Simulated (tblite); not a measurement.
Species: C6H15PSi.
Bonds: Si1–P2, P2–C3, C3–C4, C4–C5, C5–C6, C6–C7, C7–C8, C3–C8. Hydrogens: H9, H10, H11 on Si1; H12 on P2; H13 on C3; H14, H15 on C4; H16, H17 on C5; H18, H19 on C6; H20, H21 on C7; H22, H23 on C8.

Computed with GFN2-xTB (tblite), gas phase: L-BFGS steps from a force-field or distance-geometry start until the largest atomic force falls under 0.01 eV/Å.

Step 0: E = -673.7654 eV
```
atom  x, y, z in Å  |  force x, y, z in eV/Å
Si1    -3.4534    0.7088    0.5794   -0.570   0.217  -0.246
P2     -1.8576   -0.5543    1.4259    0.216  -0.494   0.711
C3     -0.4573   -0.2761    0.2238    0.148   0.293  -0.315
C4      0.5230   -1.4420    0.2729    0.235  -0.372   0.720
C5      1.7007   -1.2443   -0.6617    0.051   0.098  -0.407
C6      2.4076    0.0792   -0.4056    0.452   0.081   0.432
C7      1.4431    1.2586   -0.4517    0.062   0.075   0.201
C8      0.2685    1.0561    0.5057   -0.189  -0.074   0.004
H9     -3.0947    2.1348    0.7655   -0.093  -0.323  -0.046
H10    -3.5761    0.3999   -0.8618   -0.096   0.180   0.137
H11    -4.7429    0.4017    1.2651    0.493   0.100  -0.225
H12    -2.3110   -1.7932    0.9117    0.154   0.443  -0.031
H13    -0.8921   -0.2416   -0.7829    0.062   0.088  -0.120
H14     0.9131   -1.5754    1.2999   -0.209   0.198  -0.229
H15     0.0150   -2.3793    0.0223   -0.085   0.079  -0.038
H16     1.3397   -1.2619   -1.6931   -0.022   0.043  -0.073
H17     2.4128   -2.0671   -0.5579   -0.056   0.008   0.064
H18     3.2055    0.2224   -1.1433   -0.101  -0.010   0.047
H19     2.8951    0.0461    0.5872   -0.233   0.002  -0.296
H20     1.0737    1.3840   -1.4653   -0.133  -0.037  -0.193
H21     1.9675    2.1851   -0.1803   -0.050  -0.182  -0.042
H22     0.6295    1.0747    1.5375    0.034  -0.195   0.007
H23    -0.4143    1.9107    0.4104   -0.069  -0.220  -0.060
```

Question: Estimate the geometry and energy of step 1. (The exact step hangs on the optimiser's Hessian estimate; all steps are aligned on step 0, rigid shifts and turns removed.)

Answer: E = -673.8042 eV, largest force 0.515 eV/Å
```
atom  x, y, z in Å  |  force x, y, z in eV/Å
Si1    -3.4616    0.7119    0.5759   -0.216   0.043  -0.109
P2     -1.8545   -0.5613    1.4361    0.135  -0.177   0.464
C3     -0.4552   -0.2719    0.2193    0.107  -0.002  -0.043
C4      0.5263   -1.4473    0.2832    0.073  -0.024  -0.003
C5      1.7014   -1.2429   -0.6675    0.060   0.055   0.012
C6      2.4140    0.0804   -0.3994    0.051   0.043   0.017
C7      1.4439    1.2596   -0.4489   -0.015  -0.052   0.012
C8      0.2658    1.0551    0.5058   -0.024  -0.045   0.015
H9     -3.0960    2.1302    0.7649   -0.080  -0.238  -0.040
H10    -3.5775    0.4024   -0.8599   -0.099   0.152   0.058
H11    -4.7359    0.4031    1.2619    0.317   0.069  -0.149
H12    -2.3088   -1.7869    0.9112    0.121   0.324  -0.063
H13    -0.8912   -0.2403   -0.7846    0.053   0.067  -0.137
H14     0.9101   -1.5726    1.2966   -0.052   0.133   0.131
H15     0.0138   -2.3782    0.0218   -0.072   0.048   0.002
H16     1.3394   -1.2612   -1.6941   -0.058   0.061  -0.139
H17     2.4120   -2.0670   -0.5570   -0.046   0.018   0.014
H18     3.2040    0.2223   -1.1426   -0.027   0.017   0.034
H19     2.8918    0.0462    0.5829   -0.062  -0.021   0.019
H20     1.0718    1.3835   -1.4681   -0.052  -0.066  -0.025
H21     1.9668    2.1825   -0.1809   -0.005  -0.060  -0.003
H22     0.6300    1.0719    1.5376    0.000  -0.189  -0.012
H23    -0.4153    1.9076    0.4095   -0.106  -0.157  -0.054
```

The energy changes by -0.0388 eV. The first-order estimate −F·Δx gives -0.0578 eV and the mean of the old and new forces, exact on a quadratic surface, -0.0387 eV. The step makes an angle of 1° with the force vector and moves no atom by more than 0.013 Å.

The cost below is that of the whole relaxation. On Arm Neoverse V2, one thread, shared host with 96 logical CPUs at a one-minute load of 27, this took 0.66 s.
